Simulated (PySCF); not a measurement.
Several molecules and their computed UV-vis stick spectra, shuffled. Level of theory: TDDFT PBE0/def2-SVPD, vertical, gas phase, core orbitals frozen in the response (PySCF). Geometries: GFN2-xTB; one conformer of each isolated species. Triplets are in the Tamm–Dancoff approximation.

A. `C/N=C/C1=CC=CC=C1`
B. `[H]/N=C\C1C=CC=CC=C1`
C. `C=C1C[C@@H]1n1cccc1`
D. `[H]/N=C\C1=CC=CCC=C1`
E. `C[C@@H]1S[C@@H]1CC(F)(F)F`

Lowest singlet levels (six at most, fewer where fewer were computed) with oscillator strengths:

1. 257 nm (f 0.064); 243 nm (f 0.006); 238 nm (f 0.009); 223 nm (f 0.015); 211 nm (f 0.019); 198 nm (f 0.013); T1 3.30 eV
2. 285 nm (f 0.001); 248 nm (f 0.008); 241 nm (f 0.420); 207 nm (f 0.000); 200 nm (f 0.257); 186 nm (f 0.431); T1 3.38 eV
3. 260 nm (f 0.004); 231 nm (f 0.020); 209 nm (f 0.001); 196 nm (f 0.074); 193 nm (f 0.019); 190 nm (f 0.027); T1 4.19 eV
4. 254 nm (f 0.000); 196 nm (f 0.022); 195 nm (f 0.040); 184 nm (f 0.026); 172 nm (f 0.004); 165 nm (f 0.047); T1 4.43 eV
5. 289 nm (f 0.007); 271 nm (f 0.188); 261 nm (f 0.060); 220 nm (f 0.150); 210 nm (f 0.023); 202 nm (f 0.024); T1 2.91 eV

Question: Which spectrum belongs to which structure?

Answer: 1 = B, 2 = A, 3 = C, 4 = E, 5 = D.
- A: S1 at 4.35 eV, HOMO-1→LUMO (96%); Löwdin shares by element: HOMO carbon 45% or more, nitrogen 16% (atoms not listed hold the other 39%); LUMO carbon 42% or more, nitrogen 20% (atoms not listed hold the other 39%); HOMO -6.98 and LUMO -1.30 eV.
- B: S1 at 4.83 eV, HOMO→LUMO (83%); Löwdin shares by element: HOMO carbon 59% or more (atoms not listed hold the other 41%); LUMO carbon 70% or more (atoms not listed hold the other 30%); HOMO -6.84 and LUMO -1.11 eV; point group Cs.
- C: S1 at 4.78 eV, HOMO→LUMO (100%); Löwdin shares by element: HOMO carbon 83% or more (atoms not listed hold the other 17%); LUMO carbon 67% or more (atoms not listed hold the other 33%); HOMO -6.07 and LUMO -0.39 eV.
- D: S1 at 4.29 eV, HOMO-1→LUMO (88%); Löwdin shares by element: HOMO carbon 57% or more (atoms not listed hold the other 43%); LUMO carbon 48% or more, nitrogen 14% (atoms not listed hold the other 38%); HOMO -6.86 and LUMO -1.69 eV.
- E: S1 at 4.88 eV, HOMO→LUMO (98%); Löwdin shares by element: HOMO sulfur 74%, carbon 16% or more; LUMO sulfur 53%, carbon 30% or more (atoms not listed hold the other 17%); HOMO -6.85 and LUMO -0.23 eV.
B and C have S1 within 0.06 eV of each other; their strongest listed levels stand at 4.83 eV (f 0.064) and 6.32 eV (f 0.074).
A and D have S1 within 0.07 eV of each other; their strongest listed levels stand at 6.66 eV (f 0.431) and 4.57 eV (f 0.188).
B and E have S1 within 0.05 eV of each other; their strongest listed levels stand at 4.83 eV (f 0.064) and 7.51 eV (f 0.047).
C and E have S1 within 0.11 eV of each other; their strongest listed levels stand at 6.32 eV (f 0.074) and 7.51 eV (f 0.047).

Time and hardware: 5 timed runs behind this (TDDFT PBE0/def2-SVPD; inputs of 16 to 18 atoms) needed 41 to 94 s of wall time each (median 55 s), on one thread of various Arm Neoverse and Intel Xeon processors. The hosts were shared, so the times are rough.
